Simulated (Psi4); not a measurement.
Level of theory: SAPT0/jun-cc-pVDZ, frozen core in Psi4.

Psi4 input:

```
molecule {
0 1
F 0.82046505 0.00000000 -0.00000000
Cl -0.82046505 -0.00000000 0.00000000
--
0 1
C -0.37502144 1.12748436 -3.21798103
C 0.15433089 -0.15604267 -3.29222388
C -0.68754387 -1.25966006 -3.21211014
C -2.05774456 -1.08066126 -3.05787253
C -2.58702983 0.20287574 -2.98363701
C -1.74519799 1.30654747 -3.06374533
H 0.27960663 1.98732716 -3.28025114
H 1.22099897 -0.29594455 -3.41229539
H -0.27585053 -2.25911068 -3.26986749
H -2.71235777 -1.94051672 -2.99560421
H -3.65369327 0.34280187 -2.86356572
H -2.15691087 2.30599247 -3.00598587
units angstrom
symmetry c1
no_reorient
no_com
}
set basis jun-cc-pvdz
set scf_type df
set freeze_core true
energy('sapt0')
```

Part of the output:

```
    SAPT Results
  --------------------------------------------------------------------------------------------------------
    Electrostatics                 -5.62531966 [mEh]      -3.52994138 [kcal/mol]     -14.76927473 [kJ/mol]
      Elst10,r                     -5.62531966 [mEh]      -3.52994138 [kcal/mol]     -14.76927473 [kJ/mol]

    Exchange                       11.86847175 [mEh]       7.44757846 [kcal/mol]      31.16066828 [kJ/mol]
      Exch10                       11.86847175 [mEh]       7.44757846 [kcal/mol]      31.16066828 [kJ/mol]
      Exch10(S^2)                  11.81283466 [mEh]       7.41266566 [kcal/mol]      31.01459312 [kJ/mol]

    Induction                      -1.31805108 [mEh]      -0.82708954 [kcal/mol]      -3.46054263 [kJ/mol]
      Ind20,r                      -5.79412634 [mEh]      -3.63586917 [kcal/mol]     -15.21247660 [kJ/mol]
      Exch-Ind20,r                  5.42104186 [mEh]       3.40175512 [kcal/mol]      14.23294343 [kJ/mol]
      delta HF,r (2)               -0.94496660 [mEh]      -0.59297549 [kcal/mol]      -2.48100946 [kJ/mol]

    Dispersion                     -5.88567650 [mEh]      -3.69331776 [kcal/mol]     -15.45284151 [kJ/mol]
      Disp20                       -7.02323749 [mEh]      -4.40714806 [kcal/mol]     -18.43950748 [kJ/mol]
      Exch-Disp20                   1.13756099 [mEh]       0.71383030 [kcal/mol]       2.98666597 [kJ/mol]
      Disp20 (SS)                  -3.51161874 [mEh]      -2.20357403 [kcal/mol]      -9.21975374 [kJ/mol]
      Disp20 (OS)                  -3.51161874 [mEh]      -2.20357403 [kcal/mol]      -9.21975374 [kJ/mol]
      Exch-Disp20 (SS)              0.60159537 [mEh]       0.37750680 [kcal/mol]       1.57948843 [kJ/mol]
      Exch-Disp20 (OS)              0.53596562 [mEh]       0.33632350 [kcal/mol]       1.40717754 [kJ/mol]

  Total HF                          4.92510101 [mEh]       3.09054754 [kcal/mol]      12.93085092 [kJ/mol]
  Total SAPT0                      -0.96057549 [mEh]      -0.60277022 [kcal/mol]      -2.52199059 [kJ/mol]
```
